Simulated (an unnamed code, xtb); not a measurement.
# CHBNSe: which of two isomers lies lower

We compare X, `[C]#[N+][BH-]=[Se]`, a doublet, with Y, `N#CB[Se]`, a doublet. Both are isolated molecules in the gas phase, relaxed with PBE-D3(BJ)/def2-SVP.

Energies in hartree; the thermal terms are from PBE-D3(BJ)/def2-SVP harmonic frequencies (ideal gas, rigid rotor, one conformer each, 400 K, 1 atm) and include the zero-point energy:

|  | X | Y |
| --- | --- | --- |
| E, CCSD(T)/def2-SVP | −2517.643232 | −2517.652410 |
| E, MP2/def2-SVP | −2517.598367 | −2517.609167 |
| E, MP2/def2-TZVPP | −2518.132388 | −2518.144447 |
| zero-point energy | 0.019832 | 0.019935 |
| H(400 K) − E | 0.028181 | 0.028251 |
| G(400 K) − E | −0.021744 | −0.021735 |

Q: Correct the CCSD(T) difference for the basis set by the MP2 change, then work out ΔE, ΔE₀, ΔH and ΔG for X → Y in kJ/mol (1 Eh = 2625.50 kJ/mol) and the equilibrium ratio [Y]/[X].

A: 1. Differences Y − X: CCSD(T) −0.009178, MP2 in the small set −0.010800, MP2 in the large set −0.012059 Eh.
2. ΔE = −0.009178 + (−0.012059 − (−0.010800)) = −0.010437 Eh = −27.40 kJ/mol.
3. ΔE₀ = ΔE + ΔZPE = −0.010437 + (+0.000103) Eh = −27.13 kJ/mol.
4. ΔH = ΔE + (+0.000070) Eh = −27.22 kJ/mol.
5. ΔG = ΔE + (+0.000009) Eh = −27.38 kJ/mol, so ΔS = (ΔH − ΔG)/T = +0.4 J/(mol K).
6. kT = 1.2667 mEh, so K = [Y]/[X] = exp(−ΔG/kT) = exp(+8.23) ≈ 3.8 × 10^3.

Structure Y is favoured at this temperature. An error of 4 kJ/mol in ΔG would change K by a factor of 3.3. HF/def2-SVP gave ΔE the other sign. Mirror images and further conformers aren't counted.

As drawn, Y has 1 C–B, 1 B–Se in place of 1 B–N, 1 B=Se.

Other levels gave ΔE = −28.7 (GFN2-xTB); −16.7 (HF/STO-3G, GFN2-xTB geometries); −20.3 (r2SCAN-D4/def2-SVP, GFN2-xTB geometries); −26.2 (PBE-D3(BJ)/def2-SVP); +13.3 (HF/def2-SVP); −28.4 (MP2/def2-SVP); −24.1 (CCSD(T)/def2-SVP) kJ/mol. Open shells are spin-unrestricted. The correlated steps freeze 12 core orbitals; the filled d shell of Se is correlated, in a basis made for valence electrons. Programs: unnamed code, xtb 6.7.1.

Wall time of the runs with 5 atoms in the input: unnamed code (12 runs), 3.9 s to 2.4 min each. They ran on one thread of Intel Xeon at 2.5 GHz (Skylake/Cascade Lake). The hosts were shared with other jobs. The unnamed code was a development build.
